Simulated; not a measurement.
Isoelectronic series with 13 electrons, all held in the configuration [Ne] 3s2 3p1, which need not be the ground one along the series. All-electron calculation, scalar-relativistic Kohn-Sham, PBE, spin-unpolarised, spherical densities, point nucleus. Program: a radial shooting solver on a logarithmic mesh with Libxc functionals. Total energies (hartree) and mean radii <r> (bohr):

ion    E (hartree)      3p      3s       2p       2s
Al      -242.68469   3.448   2.543   0.6034   0.6261
Sc8+    -741.39274  0.9647  0.9460   0.3045   0.3410
Cu16+  -1525.53978  0.5874  0.5963   0.2035   0.2325
Rb24+  -2602.48742  0.4231  0.4349   0.1524   0.1752
I40+   -5682.10189  0.2701  0.2789   0.1006   0.1154
Pm48+   -7718.8606  0.2278  0.2347  0.08556  0.09749
Tm56+  -10118.7894  0.1965  0.2013  0.07416  0.08371
Ir64+  -12915.4079  0.1722  0.1749  0.06519  0.07267
At72+  -16153.7511  0.1527  0.1535  0.05793  0.06352

Estimate the row of Rh32+.

Answer. E (hartree) -3983.10674; 3p 0.3302; 3s 0.3409; 2p 0.1215; 2s 0.1397.

Run times: 10 timed runs behind this needed 0.05 to 0.06 s of wall time each (median 0.06 s), on one thread (processor not recorded).
